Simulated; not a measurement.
The gradient vanishes at this geometry of C2H8Al2.

```xyz
12

Al     0.6668    -0.6750    -0.3712
C     -0.7980     0.4811     0.2933
C     -2.2310    -0.0593     0.1716
Al     3.1831     0.0962    -0.2394
H      0.2681    -2.1062    -0.9963
H     -0.7039     1.4537    -0.2269
H     -0.5636     0.7270     1.3469
H     -2.3562    -1.0044     0.7211
H     -2.4985    -0.2673    -0.8753
H     -2.9792     0.6481     0.5649
H      4.4001    -0.8116    -0.7673
H      3.6122     1.5179     0.3786
```
Charge 0, spin multiplicity 1.

Q: Is this stationary point a minimum or a saddle point for PBE/def2-TZVP, restricted as run? Give the evidence from the Hessian.

A: First-order saddle, 111i cm⁻¹. Vibrational wavenumbers (cm⁻¹): 111i, 26, 81, 161, 205, 306, 314, 381, 470, 568, 577, 618, 763, 888, 932, 1000, 1171, 1206, 1362, 1382, 1444, 1454, 1803, 1819, 1830, 2924, 2952, 2953, 3012, 3028. The lowest imaginary mode moves mainly H11, H12. Stepping along it and relaxing lowers the energy by 1.57 kcal/mol: the bonds are kept (that point against this one: another conformation, C–Al–Al–H torsions 90° against 0/180°), and the point group is then Cs (minimum). Another start of this set ends 18.1 kcal/mol lower than the final point ([CH3][AlH][CH2][AlH2]; C1).
